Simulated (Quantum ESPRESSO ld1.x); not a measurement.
Results of a calculation; reference values are marked as such.
Problem. The mean radii <r> (bohr) of the occupied orbitals of an atom or ion are listed with their occupations. Code: ld1.x of Quantum ESPRESSO 7.5. Model: Dirac Kohn-Sham, BLYP, spin-unpolarised, spherical densities, point nucleus.

orbital     occ.      <r>
1s1/2          2  0.01196
2s1/2          2  0.04936
2p1/2          2  0.03948
2p3/2          4  0.05089
3s1/2          2   0.1292
3p1/2          2   0.1208
3p3/2          4   0.1412
3d3/2          4   0.1211
3d5/2          6   0.1270
4s1/2          2   0.2788
4p1/2          2   0.2759
4p3/2          4   0.3148
4d3/2          4   0.3084
4d5/2          6   0.3195
4f5/2          6   0.3022
4f7/2          8   0.3075
5s1/2          2   0.5662
5p1/2          2   0.5835
5p3/2          4   0.6646
5d3/2          4   0.7250
5d5/2          6   0.7523
6s1/2          2    1.224
6p1/2          2    1.345
6p3/2          4    1.573
5f5/2    4.28571    1.014
5f7/2    5.71429    1.040

Name the element and its charge. Open shells, if any, are shared by 2j + 1.

Solution. Z = 100, fermium, charge +4: Fm4+ in [Rn] 5f10. The 1s radius gives Z: for a bare nucleus <r> = (2 gamma + 1)/(2Z) with gamma = sqrt(1 - (Z/c)^2), 0.01184 bohr for Z = 100, and screening makes it slightly larger (0.01196 here). The occupations add up to 96, and the charge is Z minus that.

Timing: the run behind this needed 1.2 s of wall time on one thread of Intel Xeon at 2.6 GHz. The host was shared, so the time is rough.
